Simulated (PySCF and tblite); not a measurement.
The numbers below are computed, except where a source is named.
# Pyramidal inversion: stationary points, barriers and rates

System: C4H11NSi, numbered as in [SiH3:1][CH2:2][C@@H:3]1[CH2:4][CH2:5][NH:6]1.

Motion: pyramidal inversion at N6. Geometries: GFN2-xTB; energies: PBE0/pcSseg-1 + D3(BJ), IEF-PCM tetrahydrofuran; zero-point and thermal terms from GFN2-xTB harmonic modes (soft modes blended into free rotors). Rate constants are transition-state-theory values, counting equivalent paths, without tunnelling. (PySCF 2.14 with density fitting, tblite 0.8.)

```tsv
point	symmetry	E(GFN2) kcal/mol	E(DFT) kcal/mol	ZPE change kcal/mol	lowest mode cm⁻¹	dipole D
start	C1	0.0	0.0	0.00	76	1.51
saddle	C1	5.2	5.7	-1.13	611i	0.89
end	C1	0.1	-1.0	-0.09	76	1.53
```

```json
{
  "Electronic barrier": "5.7 kcal/mol",
  "Barrier with zero-point energy": "4.6 kcal/mol",
  "ΔH‡ (298 K)": "4.5 kcal/mol",
  "ΔS‡ (298 K, symmetry apart)": "-0.6 cal/(mol K)",
  "Paths": "1 equivalent path",
  "End point": "a different minimum",
  "Mean lifetime of the start against this motion at 298 K": "410 ps",
  "Cost": "82 s on 1 thread of Arm Neoverse V1, on a host shared with other jobs (rough), peak memory 0.88 GiB, launched as `OMP_NUM_THREADS=1 python ens_run.py task.json out`"
}
```

```
T/K  ΔG‡ kcal/mol     k s⁻¹  ΔG kcal/mol  k back s⁻¹
200           4.6   3.8×10⁷         -1.1     2.7×10⁶
250           4.6   4.7×10⁸         -1.1     5.6×10⁷
298           4.7   2.4×10⁹         -1.1     4.1×10⁸
350           4.7   8.8×10⁹         -1.1     1.9×10⁹
400           4.7  2.2×10¹⁰         -1.1     5.9×10⁹
```

ΔG and ΔG‡ leave out symmetry numbers and mirror images; rates count paths: 1 out, 1 back.
